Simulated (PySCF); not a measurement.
# How methods differ on the ionisation energy of Es⁶²⁺

Es⁶²⁺ [Kr] 4d1 (2D) → Es⁶³⁺ [Kr] (1S), as a difference of total energies. Computed with PySCF 2.14 in an uncontracted even-tempered set (18 s from 9.8 bohr⁻², ratio 2.5; 14 p from 13 bohr⁻², ratio 2.5; 8 d from 13 bohr⁻², ratio 2.5; 4 f from 52 bohr⁻², ratio 2.7; 3 g from 77 bohr⁻², ratio 2.7), with scalar relativity by spin-free X2C-1e. The calculations carry no spin-orbit coupling.

```csv
method,ionisation energy (eV)
UHF,4069.5
BP86,4073.5
PW91,4073.5
```

Breit and QED terms and the two-electron picture change are absent.

The reference lies between the lowest fine-structure levels, while these numbers refer to the centres of the terms.

For comparison: 4120 ± 15 eV (theoretical estimate listed by NIST; NIST Atomic Spectra Database, ionization energies).
